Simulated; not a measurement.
Two structures of CH5AlF2O, closed shell, reached by relaxing down either side of one saddle point (PBE0-D4/def2-TZVP). Energies are electronic, without zero-point energy. Basis: def2-TZVPP and def2-QZVPP; cores frozen in the correlated methods. Extrapolation: Hartree–Fock as exp(−7.88 √X), correlation as X^−2.97. First:

```xyz
10
angstrom
Al 0.1496 -0.7655 0.3115
C 1.2186 0.7362 -0.3039
F 0.3273 -2.2299 -0.4446
F -0.2768 -0.8655 1.9264
H -1.8578 0.5298 -0.6663
O -1.7097 -0.2851 -0.1759
H 2.2761 0.5743 -0.0739
H 1.1571 0.8720 -1.3885
H 0.9349 1.6803 0.1711
H -2.2192 -0.2469 0.6440
```

Second:

```
10
angstrom
Al -0.4172 -1.0813 0.4296
C 0.8868 0.9746 -0.5284
F 0.3465 -2.0108 -0.6853
F 0.2126 -1.0100 1.9499
H -0.1731 0.8234 -0.7737
O -2.0047 -0.6042 0.1297
H 1.2082 0.5242 0.4195
H 1.5018 0.5876 -1.3365
H 1.0185 2.0496 -0.4123
H -2.5792 -0.2532 0.8074
```

Q: Which bonds change from the first to the second?

A: CH₃AlF₂ ([CH3][Al]([F])[F]) + H₂O → AlHOF₂ ([OH][Al]([F])[F]) + CH₄; bonds formed: C2–H5; dative contacts that become bonds: Al1–O6; bonds broken: Al1–C2, H5–O6.

Q: Give the saddle point's structure and its height above each. (An estimate is asked for; the value comes from the calculation.)

A: The calculation gives: 95.6 kJ/mol above the first and 139.0 kJ/mol above the second (CCSD(T) at an estimated basis limit (MP2 extrapolated from triple and quadruple zeta, plus CCSD(T) − MP2 in triple zeta)).
Al1  (-0.051, -1.001, 0.296)
C2  (0.802, 0.779, -0.368)
F3  (0.343, -2.262, -0.684)
F4  (0.100, -1.208, 1.926)
H5  (-0.651, 0.583, -0.262)
O6  (-1.610, -0.147, -0.111)
H7  (1.526, 0.865, 0.450)
H8  (1.315, 0.476, -1.283)
H9  (0.463, 1.808, -0.536)
H10  (-2.238, 0.108, 0.571)
(Å)

T1 diagnostic: at most 0.012.

The step is the kind of ligand exchange by which a precursor binds to a hydroxyl group, or is hydrolysed, in atomic layer deposition of oxides.

Labels in which every atom is bracketed show which atoms are joined, not bond orders.

For scale, one of the runs: CCSD(T)/def2-TZVPP, 236 basis functions, launched by `dft run in.yaml --threads 4 --pin off --events-out ev --progress --plain --max-ram 9574MiB`. Time: 3.1 min of wall clock on 4 CPU threads of an Intel Xeon; the host was shared. Peak host memory: 4.6 GiB.
